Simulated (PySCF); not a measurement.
C₇H₁₁Pt (SMILES [CH3][Pt+][CH3].c1cc[cH-]c1), doublet, geometry from GFN2-xTB (such geometries of metal compounds can be far from the true shape) (the multiplicity is a formal guess) (core potentials on Pt).

Here is a job for PySCF.
```python
from pyscf import gto, scf, dft

mol = gto.M(
    atom='''
Pt    0.20309142    0.25703148    0.01107343
C    -0.11108520   -2.05712771    0.16480174
C    -0.57653382   -1.64765407   -1.11450172
C    -1.68116944   -0.77821463   -0.92151692
C    -1.90488482   -0.65968000    0.46143828
C    -0.92700443   -1.45500662    1.13684813
H     0.64067802   -2.80839181    0.34652816
H    -0.22510024   -2.02257522   -2.06370744
H    -2.32308528   -0.39793294   -1.69981906
H    -2.73948815   -0.16097385    0.92923378
H    -0.90706551   -1.65628068    2.19660729
C     2.05219959    0.63993356    0.76777193
H     2.25671898   -0.14538813    1.50368604
H     2.17101899    1.60943902    1.25547314
H     2.80832471    0.57244803   -0.02238250
C     0.16937859    2.17911491   -0.65510413
H    -0.33491757    2.79805450    0.09733155
H    -0.44165060    2.18752404   -1.56458911
H     1.12803306    2.64742867   -0.88051374
''',
    basis='def2-sv(p)',
    ecp={'Pt': 'def2-sv(p)'},
    spin=1,
    verbose=4,
)

mf = dft.UKS(mol)
mf.xc = 'b3lyp'
mf = mf.density_fit(auxbasis='def2-universal-jkfit')
mf.kernel()
```

What is the computed Mulliken (on the basis functions themselves) charges in atom order (DF-B3LYP/def2-SV(P) (PySCF))?

Pt1 0.08, C2 -0.06, C3 -0.11, C4 -0.06, C5 -0.10, C6 -0.08, H7 0.09, H8 0.09, H9 0.09, H10 0.09, H11 0.09, C12 -0.45, H13 0.13, H14 0.13, H15 0.13, C16 -0.46, H17 0.14, H18 0.13, H19 0.13

What total energy does DF-B3LYP/def2-SV(P) give?

-10679.5509 eV

What <S^2> does DF-B3LYP/def2-SV(P) give?

0.754

Give the HOMO energy at the level DF-B3LYP/def2-SV(P).

-5.43 eV

These values belong to the state on which the SCF converged, which isn't shown to be the lowest.

Roughly what does it cost on one core?

around 60 core-seconds (rough).
